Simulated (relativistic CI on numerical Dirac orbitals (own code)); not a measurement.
# Sensitivity of the levels of Fm¹³⁺ to α and to the nuclear radius

Method of calculation: Dirac-Coulomb-Breit CI, KLI orbitals optimised for each configuration, derivatives by finite differences, unscaled Slater integrals, QED left out (own radial code, finite nucleus).

Configuration list (outside the closed core [Xe] 4f14 5d10 6s2): 5f5 6p2. The list is cut by size and lacks configurations that can hold low levels.

With x = (α/α₀)² − 1 an excitation energy changes as ω = ω₀ + qx; K = 2q/ω₀ is the relative enhancement. Terms are leading LS components, so labels can repeat. The field-shift factor is F = δν/δ⟨r²⟩ for the transition from the lowest level.

Lowest level 5f5 6p2 6H°_5/2.

```tsv
Level	ω₀ (cm⁻¹)	q (cm⁻¹)	K	F (GHz/fm²)
5f5 6p2 6H°_7/2	13471.4	17340	2.57	4.56
5f5 6p2 6F°_5/2	19467.0	13300	1.37	4.52
5f5 6p2 6F°_3/2	20993.8	15620	1.49	5.16
5f5 6p2 6F°_1/2	23173.5	19150	1.65	6.01
5f5 6p2 6H°_9/2	23422.9	24990	2.13	7.26
5f5 6p2 6H°_11/2	29982.2	25150	1.68	8.24
5f5 6p2 6F°_7/2	30441.9	23980	1.58	7.68
5f5 6p2 4M°_15/2	32555.7	12900	0.792	7.08
5f5 6p2 6H°_13/2	34019.1	21850	1.28	8.26
5f5 6p2 6F°_9/2	38347.4	25700	1.34	9
5f5 6p2 6F°_5/2	41027.0	29000	1.41	9.84
5f5 6p2 6F°_11/2	44582.0	26720	1.2	9.84
5f5 6p2 6H°_15/2	45796.6	33180	1.45	12.2
5f5 6p2 4F°_3/2	46148.8	30180	1.31	11.4
5f5 6p2 4I°_9/2	46217.9	25030	1.08	10.3
5f5 6p2 4P°_5/2	46871.1	23540	1	8.87
5f5 6p2 4L°_13/2	47662.0	30880	1.3	11.3
5f5 6p2 4K°_11/2	47800.6	29720	1.24	11
5f5 6p2 4G°_7/2	52678.5	32460	1.23	12.5
5f5 6p2 4D°_1/2	52921.6	24280	0.918	11.3
5f5 6p2 6P°_3/2	53373.9	24520	0.919	8.7
5f5 6p2 4M°_17/2	53640.1	29700	1.11	12.6
5f5 6p2 4H°_7/2	57933.0	23090	0.797	10.6
```

At this charge energies of transitions that change n are usually good to better than 1 %, and those within a shell (Δn = 0) to a few per cent. Terms inside the open d or f shell come out 10 to 20 % too wide with unscaled integrals. Levels and lines within the n = 5 or 6 shells can be off by up to 10 % or somewhat more, and those that change n by about 2 %, since core polarisation is missing.
